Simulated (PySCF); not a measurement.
**Electronic absorption of C5H3F3O2**

Species: C₅H₃F₃O₂.
Z-matrix (Å and degrees, GFN2-xTB geometry), rows numbered from 1:
```
O 
C   1  1.1881
C   2  1.5209  1  129.19
C   3  1.4956  2  101.31  1  -179.97
C   4  1.4878  3  123.98  2   179.95
F   5  1.3440  4  112.04  3    59.55
F   5  1.3440  4  112.04  3   -59.58
F   5  1.3379  4  112.39  3   179.99
C   4  1.3348  3  108.34  2    -0.01
O   9  1.3535  4  113.06  3    -0.01
H   3  1.0924  2  110.69  1   -59.45
H   3  1.0924  2  110.67  1    59.51
H   9  1.0748  4  130.43  3   179.96
```

Computed with TDDFT PBE0/def2-SVPD, vertical, gas phase, core orbitals frozen in the response in PySCF 2.14.0, density-fitted response routines.

```json
{"state": "S1", "E (eV)": "5.49", "ν̃ (cm⁻¹)": "44300", "f": "0.0005", "symmetry": "–", "main configurations (H = HOMO, L = LUMO)": "H-1→L (84%), H-1→L+1 (15%)"}
{"state": "S2", "E (eV)": "5.75", "ν̃ (cm⁻¹)": "46400", "f": "0.124", "symmetry": "A′", "main configurations (H = HOMO, L = LUMO)": "H→L (92%)"}
{"state": "S3", "E (eV)": "7.00", "ν̃ (cm⁻¹)": "56470", "f": "0.0001", "symmetry": "–", "main configurations (H = HOMO, L = LUMO)": "H-1→L+1 (82%), H-1→L (15%)"}
{"state": "S4", "E (eV)": "7.06", "ν̃ (cm⁻¹)": "56960", "f": "0.091", "symmetry": "A′", "main configurations (H = HOMO, L = LUMO)": "H→L+1 (88%)"}
{"state": "S5", "E (eV)": "7.22", "ν̃ (cm⁻¹)": "58220", "f": "0.0049", "symmetry": "A″", "main configurations (H = HOMO, L = LUMO)": "H→L+2 (98%)"}
{"state": "S6", "E (eV)": "8.05", "ν̃ (cm⁻¹)": "64900", "f": "0.0056", "symmetry": "A″", "main configurations (H = HOMO, L = LUMO)": "H→L+3 (97%)"}
{"state": "S7", "E (eV)": "8.07", "ν̃ (cm⁻¹)": "65070", "f": "0.024", "symmetry": "A′", "main configurations (H = HOMO, L = LUMO)": "H-1→L+2 (93%)"}
{"state": "S8", "E (eV)": "8.29", "ν̃ (cm⁻¹)": "66870", "f": "0.0007", "symmetry": "–", "main configurations (H = HOMO, L = LUMO)": "H→L+4 (88%)"}
```

Triplets, Tamm–Dancoff:

```csv
state,E (eV),λ (nm),"main configurations (H = HOMO, L = LUMO)"
T1,3.92,316.6,"H→L (85%), H→L+1 (11%)"
T2,5.01,247.4,"H-1→L (75%), H-1→L+1 (23%)"
T3,5.47,226.7,"H→L+1 (73%), H-2→L (11%), H→L (10%)"
```

The lowest singlet comes at 226 nm (530 kJ/mol) in the ultraviolet; it is dark (f under 0.0005); its leading configuration is HOMO-1→LUMO (84%). The most intense listed level is S2 at 5.75 eV (216 nm, f = 0.124), 0.26 eV above S1. Löwdin shares by element: HOMO carbon 53% or more, oxygen 28% (atoms not listed hold the other 19%); LUMO carbon 55% or more, oxygen 13% or more (atoms not listed hold the other 31%). The oscillator strengths of these states sum to 0.252; summed over the whole spectrum of an exact calculation they would give the number of electrons, 76 (Thomas–Reiche–Kuhn). The listed states span 2.80 eV, and the widest gap between neighbours is 1.25 eV (S2 to S3). Orbital energies (eV): HOMO-3 -11.62, HOMO-2 -11.26, HOMO-1 -8.92, HOMO -8.13, LUMO -1.47, LUMO+1 -0.24, LUMO+2 0.30. Symmetry labels in Cs follow from the direction of the transition dipole and are given only for states with f of 0.002 or more. Singlets were solved by full linear response, triplets in the Tamm–Dancoff approximation.

Run time: the TDDFT PBE0/def2-SVPD run behind this (13 atoms in its input) needed 53 s (wall time) on one thread (processor not recorded).
